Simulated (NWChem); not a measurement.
```
                     SMILES   formula       geometry optimised at
-  ------------------------  --------  --------------------------
A                FC=C(Cl)Cl   C2HCl2F  B3LYP/6-31G* (spherical d)
B  [NH2][Ge]([NH2])([F])[F]  GeN2H4F2         PBE-D3(BJ)/def2-SVP
C          [CH3][ZrH2][CH3]    C2H8Zr               PBE0/def2-SVP
D  [CH3][W](=[O])([OH])=[O]    CH4O3W               PBE0/def2-SVP
```

Task: Rank by dipole moment, lowest first, as NWChem gives it at Hartree-Fock/def2-SVP; def2 core potentials past Kr. Flexible species stand in one conformer each, which need not be the lowest.

Result: C (0.98 D), A (1.50 D), B (2.35 D), D (4.11 D)
